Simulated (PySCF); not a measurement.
## Spinor energies of Rf(72+) (rutherfordium, charge +72)

Start: [Ar] 3d10 4s2 4p2; 4p1/2 filled at m_j = -1/2, +1/2. Calculated with PySCF 2.14 in an uncontracted even-tempered set (15 s from 15 bohr⁻², ratio 2.8; 14 p from 20 bohr⁻², ratio 2.8; 8 d from 35 bohr⁻², ratio 2.8; 4 f from 79 bohr⁻², ratio 3): generalised Hartree-Fock with the X2C-1e Hamiltonian and a Gaussian nucleus; one run each with spin-orbit coupling (SO) switched off, then screened by Boettger's factors.

| spinor shell | electrons | ε, spin-free (eV) | ε, screened SO (eV) | weight of nominal j (screened SO) | rms radius, screened SO (bohr) |
| --- | --- | --- | --- | --- | --- |
| 1s1/2 | 2 | -162919.3 | -162721.1 | 1.000 | 0.0125 |
| 2s1/2 | 2 | -36123.5 | -36053.7 | 1.000 | 0.0507 |
| 2p1/2 | 2 | -29621.2 | -35082.9 | 1.000 | 0.0419 |
| 2p3/2 | 4 | -29621.2 | -27871.8 | 1.000 | 0.0531 |
| 3s1/2 | 2 | -12916.4 | -12888.1 | 1.000 | 0.129 |
| 3p1/2 | 2 | -11114.8 | -12464.2 | 1.000 | 0.121 |
| 3p3/2 | 4 | -11114.8 | -10655.4 | 1.000 | 0.142 |
| 3d3/2 | 4 | -9847.9 | -10039.2 | 1.000 | 0.121 |
| 3d5/2 | 6 | -9847.9 | -9696.2 | 1.000 | 0.126 |
| 4s1/2 | 2 | -6253.2 | -6244.1 | 1.000 | 0.268 |
| 4p1/2 | 2 | -5638.5 | -6084.4 | 1.000 | 0.257 |

```csv
quantity,spin-free,screened SO
E (hartree),-33549.32721,-33778.64100
M_J,0,0
⟨J²⟩,2.000,0.000
⟨L²⟩,2.000,1.519
⟨S²⟩,2.000,1.519
```

Breit and QED terms are absent; they matter most for the inner s and p1/2 levels.

Densities and radii are taken from the X2C orbitals without a picture-change correction, which distorts them close to the nucleus.

Without spin-orbit coupling the j labels of p, d and f shells carry no meaning; the spin-free column gives the mean over the occupied spinors of each nl shell.

Timing: of two timed runs behind this, the shorter took 9.3 s of wall time and the longer 17 s, on one thread of Arm Neoverse V1. The hosts were shared, so the times are rough. Work shared with other runs, such as the integrals, isn't counted.
